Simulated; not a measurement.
All-electron atom: Nb2+ in [Ar] 3d10 4s1 4p6 4d3 5s1 (not the ground configuration).

Method: Dirac Kohn-Sham, PBE, spin-unpolarised, spherical densities, point nucleus; open shells fill j = l - 1/2 first; computed with a radial shooting solver on a logarithmic mesh with Libxc functionals.

Energy parts (hartree):
part                       energy
total                 -3817.12020
kinetic                3951.29466
electron-nucleus      -9183.55662
Hartree                1533.15465
exchange-correlation   -118.01290

Orbitals (lengths in bohr, moments of r in powers of bohr; r(max) is where P^2 peaks):
| orbital | occ. | eigenvalue (hartree) | <r^2> | r(max) | small-component weight |
|---|---|---|---|---|---|
| 1s1/2 | 2 | -691.8728 | 0.001757 | 0.02349 | 2.23e-02 |
| 2s1/2 | 2 | -97.58903 | 0.02938 | 0.1333 | 4.56e-03 |
| 2p1/2 | 2 | -89.63746 | 0.02224 | 0.1039 | 4.56e-03 |
| 2p3/2 | 4 | -86.11723 | 0.02361 | 0.1076 | 4.42e-03 |
| 3s1/2 | 2 | -17.08237 | 0.2249 | 0.3957 | 1.20e-03 |
| 3p1/2 | 2 | -14.08826 | 0.2240 | 0.3832 | 1.15e-03 |
| 3p3/2 | 4 | -13.51759 | 0.2346 | 0.3924 | 1.11e-03 |
| 3d3/2 | 4 | -8.23184 | 0.2234 | 0.3329 | 9.94e-04 |
| 3d5/2 | 6 | -8.12552 | 0.2269 | 0.3356 | 9.83e-04 |
| 4s1/2 | 1 | -3.01412 | 1.471 | 1.025 | 2.71e-04 |
| 4p1/2 | 2 | -2.16954 | 1.771 | 1.094 | 2.29e-04 |
| 4p3/2 | 4 | -2.08719 | 1.851 | 1.117 | 2.20e-04 |
| 4d3/2 | 3 | -0.85786 | 3.466 | 1.375 | 1.27e-04 |
| 4d5/2 | 0 | -0.84913 | 3.519 | 1.385 | 1.25e-04 |
| 5s1/2 | 1 | -0.68976 | 9.549 | 2.626 | 5.17e-05 |

The highest occupied level is 5s1/2 at -18.769 eV. The configuration is held as typed, so some empty levels lie below it. Summed over all electrons, <r^2> = 36.66 bohr^2, which gives a Langevin (diamagnetic) susceptibility term of -29 x 10^-6 cm^3/mol. The density falls to 0.001 e/bohr^3 at r = 4.07 bohr.

The calculation behind this took 0.14 s on one thread (processor not recorded).
